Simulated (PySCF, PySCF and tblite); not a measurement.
A run on one conformer of C6H9N, numbered as in [N:1]#[C:2][CH:3]1[CH2:4][CH2:5][CH2:6][CH2:7]1, from an ensemble study. The sound level was KT2/pcSseg-1 (IEF-PCM, chloroform) on GFN2-xTB geometries.

Input:

```
{"job": {"xc": "KT2", "basis": "pcSseg-1", "solvent": "acetonitrile", "scf": {"max_cycle": 65}, "kind": "nmr", "pop": false}, "charge": 0, "multiplicity": 3}
N      2.963768     1.237392     0.231942
C      2.019140     0.769462    -0.211510
C      0.816508     0.181730    -0.744923
C      0.514927    -1.163866    -0.039459
C     -0.935350    -1.052568     0.433929
C     -1.104368     0.436474     0.718499
C     -0.400874     1.093172    -0.466156
H      0.963683     0.045564    -1.820467
H      0.669647    -2.010026    -0.707374
H      1.179470    -1.286398     0.817919
H     -1.130766    -1.673763     1.306235
H     -1.615905    -1.354710    -0.364196
H     -2.148217     0.736167     0.797759
H     -0.595059     0.698032     1.647575
H     -0.099885     2.119918    -0.258845
H     -1.059436     1.098332    -1.335850
```

Command: OMP_NUM_THREADS=1 python ens_run.py task.json out

Output:

```
NotImplementedError: this response code serves closed shells only; the SCF ended at -293.57749152 Eh with <S^2> = 2.0057
```

Q: What is wrong with this calculation?

A: The setting at fault: wrong multiplicity. (The solvent model also differs from the sound level's.) The program refused the input.
